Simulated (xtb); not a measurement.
Input for xtb:
```
$ xtb mol.xyz --gfn 2 --chrg 1 --gbsa chcl3 --json

# file mol.xyz
9

C     -0.88185762     0.00899774    -0.07418618
O     -0.71974313    -1.14547322     0.45674714
O      0.05802829     0.77784465    -0.34442084
H     -1.87588460     0.39555666    -0.32671543
C      1.43664404     0.47811999    -0.10026343
H      1.82407913     1.26580014     0.54905631
H      1.57697924    -0.50273413     0.35103154
H      1.95211849     0.54352817    -1.06056024
H     -1.51229206    -1.68382867     0.63527512
```

What does this run give for the partial charges in atom order, total energy, HOMO-LUMO gap?


```json
{
 "partial_charges_in_atom_order": "C1 0.31, O2 -0.22, O3 -0.04, H4 0.16, C5 -0.02, H6 0.14, H7 0.12, H8 0.14, H9 0.41",
 "total_energy": "-14.5662 Eh",
 "HOMO-LUMO gap": "4.62 eV"
}
```
